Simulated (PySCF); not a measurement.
A species of formula C5H10O3Si has this rotational fingerprint, computed with PySCF, PBE0-D3(BJ)/def2-SVP geometry optimisation, gas phase:

| Item | Value |
| --- | --- |
| Rotational constants | A = 1428, B = 889.8, C = 652.4 MHz |
| Dipole components | \|μa\| = 3.02 D, \|μb\| = 1.68 D, \|μc\| = 0.29 D |
| Inertial defect | -147.31 u·Å² |
| κ | -0.39 |

Question: Which structure is it? (One computed conformer of each.)
A. `[CH2:1]=[CH:2][CH2:3][O:4][SiH2:5][O:6][C:7]([CH3:8])=[O:9]` with C1–C2–C3–O4 131°, C2–C3–O4–Si5 167°, C3–O4–Si5–O6 -163°, O4–Si5–O6–C7 -179°, Si5–O6–C7–C8 179°
B. `[CH3:1][O:2][C:3](=[O:4])[Si@@H:5]1[CH2:6][CH2:7][CH2:8][O:9]1` with C1–O2–C3–O4 0°, O2–C3–Si5–C6 -133°, C3–Si5–C6–C7 -125°, Si5–C6–C7–C8 31°, C6–C7–C8–O9 -42°, C7–C8–O9–Si5 32°
C. `[CH3:1][C:2]#[C:3][Si:4]([OH:5])([OH:6])[O:7][CH2:8][CH3:9]` with C3–Si4–O5–H 52°, C3–Si4–O6–H 65°, C3–Si4–O7–C8 53°, Si4–O7–C8–C9 -165°
D. `[CH2:1]=[CH:2][Si:3]1([O:4][CH3:5])[O:6][CH2:7][CH2:8][O:9]1` with C1–C2–Si3–O4 -124°, C2–Si3–O4–C5 39°, C2–Si3–O6–C7 -129°, Si3–O6–C7–C8 27°, O6–C7–C8–O9 -32°, C7–C8–O9–Si3 23°
E. `[CH2:1]=[CH:2][CH2:3][Si:4]1([OH:5])[O:6][CH2:7][CH2:8][O:9]1` with C1–C2–C3–Si4 -96°, C2–C3–Si4–O5 -173°, C3–Si4–O5–H -173°, C3–Si4–O6–C7 -104°, Si4–O6–C7–C8 -28°, O6–C7–C8–O9 33°, C7–C8–O9–Si4 -24°
F. `[CH:1]#[C:2][Si@@H:3]([O:4][CH3:5])[O:6][CH2:7][O:8][CH3:9]` with C2–Si3–O4–C5 -35°, C2–Si3–O6–C7 -39°, Si3–O6–C7–O8 -51°, O6–C7–O8–C9 -68°

Answer: C. It is CC#C[Si](O)(O)OCC, an asymmetric top, point group C1. The candidates at the same level (rigid rotor, commonest isotopes):

```tsv
SMILES	A (MHz)	B (MHz)	C (MHz)	μa (D)	μb (D)	μc (D)	Δ (u·Å²)	point group	rotor
C=CC[Si]1(O)OCCO1	1806	1286	977.2	1.07	1.17	0.11	-155.69	C1	asymmetric top
COC(=O)[Si@@H]1CCCO1	3388	755.7	752.8	0.17	1.52	0.15	-146.58	C1	–
C=CCO[SiH2]OC(C)=O	4884	485.7	450.6	1.07	0.86	0.30	-22.45	C1	near-prolate asymmetric top
C#C[Si@@H](OC)OCOC	1617	1105	880.3	0.63	0.07	1.14	-195.66	C1	asymmetric top
C=C[Si]1(OC)OCCO1	1832	1252	957.7	0.34	1.01	0.65	-151.86	C1	asymmetric top
CC#C[Si](O)(O)OCC	1428	889.8	652.4	3.02	1.68	0.29	-147.31	C1	asymmetric top
```

`C=CC[Si]1(O)OCCO1` has C 50 % too high; `COC(=O)[Si@@H]1CCCO1` has A 137 % too high; `C=C[Si]1(OC)OCCO1` has C 47 % too high; `C=CCO[SiH2]OC(C)=O` has A 242 % too high; `C#C[Si@@H](OC)OCOC` has C 35 % too high. No structure here is proved a minimum.

Time and hardware: 6 timed runs behind this (PBE0-D3(BJ)/def2-SVP geometry optimisation; inputs of 19 atoms) took 3.1 to 5.5 min of wall time each (median 4.2 min), on one thread of Arm Neoverse V1 or Arm Neoverse V2. The hosts were shared, so the times are rough.
